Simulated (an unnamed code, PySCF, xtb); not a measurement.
Reaction 2 R1 → P1, each structure at its B3LYP-D3(BJ)/def2-TZVP stationary point, reached from a drawn start (curvature not checked).
R1, CH4 (SMILES C) (charge 0, multiplicity 1):
```xyz
5

C      0.0000     0.0000     0.0000
H      0.6289     0.6289     0.6289
H     -0.6289    -0.6289     0.6289
H      0.6289    -0.6289    -0.6289
H     -0.6289     0.6289    -0.6289
```
P1, C2H8 (SMILES C.C) (charge 0, multiplicity 1, Z-matrix in Å and degrees):
```
C
H 1 1.0890
H 1 1.0890 2 109.39
H 1 1.0890 2 109.39 3 119.80
H 1 1.0892 2 109.55 4 120.10
H 3 3.1088 1 99.52 2 43.19
C 6 1.0890 3 99.52 1 67.53
H 7 1.0890 6 109.39 3 43.19
H 7 1.0890 8 109.39 6 119.80
H 7 1.0892 8 109.55 9 120.10
```

| level | reaction energy (meV) | minus MP2/CBS(aug-cc-pVTZ, aug-cc-pVQZ) + ΔCCSD(T)/aug-cc-pVTZ |
|---|---|---|
| GFN1-xTB | -16.9 | 6.1 |
| HF/aug-cc-pVDZ | 9.8 | 32.8 |
| HF/aug-cc-pVTZ | 17.6 | 40.6 |
| PBE-D3(BJ)/def2-TZVPPD | -31.2 | -8.2 |
| r2SCAN-D3(BJ)/def2-TZVPPD | -24.4 | -1.4 |
| B3LYP/def2-TZVPPD | 17.3 | 40.3 |
| B3LYP-D3(BJ)/def2-TZVPPD | -22.7 | 0.3 |
| PBE0-D4/def2-TZVPPD | -25.1 | -2.1 |
| BHLYP-D4/def2-TZVPPD | -21.9 | 1.1 |
| M06-2X/def2-TZVPPD | -18.9 | 4.1 |
| CAM-B3LYP/def2-TZVPPD | 1.8 | 24.8 |
| CAM-B3LYP-D3(BJ)/def2-TZVPPD | -23.1 | -0.1 |
| wB97M-V/def2-TZVPPD | -20.6 | 2.4 |
| B2PLYP/def2-TZVPPD | 0.4 | 23.4 |
| MP2/aug-cc-pVDZ | -40.1 | -17.0 |
| MP2/aug-cc-pVTZ | -26.4 | -3.3 |
| MP2/CBS(aug-cc-pVTZ, aug-cc-pVQZ) | -21.9 | 1.1 |
| SCS-MP2/aug-cc-pVDZ | -33.0 | -10.0 |
| CCSD(T)/aug-cc-pVTZ | -27.5 | -4.5 |
| MP2/CBS(aug-cc-pVTZ, aug-cc-pVQZ) + ΔCCSD(T)/aug-cc-pVTZ | -23.0 | 0.0 |

 The comparison column counts from a level with limits of its own.

P less R. No zero-point or thermal terms. One arrangement of each flexible species, with no search for the lowest. No counterpoise correction.

Correlated levels freeze the cores. CBS(a, b) extrapolates the correlation energy as X⁻³ and adds the Hartree–Fock energy of set b.

Codes used: unnamed code (Gaussian orbitals); PySCF for M06-2X and the D3/D4 terms; xtb for the GFN methods. All values are computed, each at the level named.

The unnamed code is a program for electronic structure.
